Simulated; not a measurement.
Mulliken charges of C4H5Ga, SMILES `C=CC#[C][GaH2]` from PBE/def2-TZVPP (PBE0-D4/def2-TZVP geometry).

```tsv
atom	x (Å)	y (Å)	z (Å)	charge (e)
C1	-0.960	-1.585	1.616	-0.151
C2	0.042	-1.424	0.751	-0.192
C3	0.227	-0.259	-0.031	-0.038
C4	0.410	0.730	-0.715	-0.054
Ga5	0.684	2.285	-1.788	0.198
H6	-1.055	-2.498	2.191	0.105
H7	-1.703	-0.812	1.767	0.101
H8	0.774	-2.217	0.619	0.108
H9	-0.331	3.464	-1.658	-0.038
H10	1.912	2.315	-2.751	-0.038
```

Problem. By hand: the dipole of these point charges (1 e Å = 4.8032 D).

Solution. Σ q r = (-0.018, 0.132, -0.060) e Å, of length 0.146 e Å = 0.70 D.

Problem. How does the dipole of the full density compare? (Estimate.)

Solution. Computed: (-0.062, -0.184, 0.148) e Å, 1.17 D; the point charges give 0.60 times that, at 154° from its direction, so they point the opposite way.

Point charges leave out the atoms' own dipoles, such as those of lone pairs, and Mulliken's split depends on the basis, so the two needn't agree.

Wall-clock times of runs on this molecule (10 atoms): PBE0-D4/def2-TZVPP single point, 1.9 s; PBE0-D4/def2-TZVP relaxation, 69 s; PBE0-D4/def2-TZVP vibrational analysis, 1.7 min. They ran on 4 threads of Intel Xeon Platinum 8581C. The hosts were shared, so the times are rough. The program was a development build.
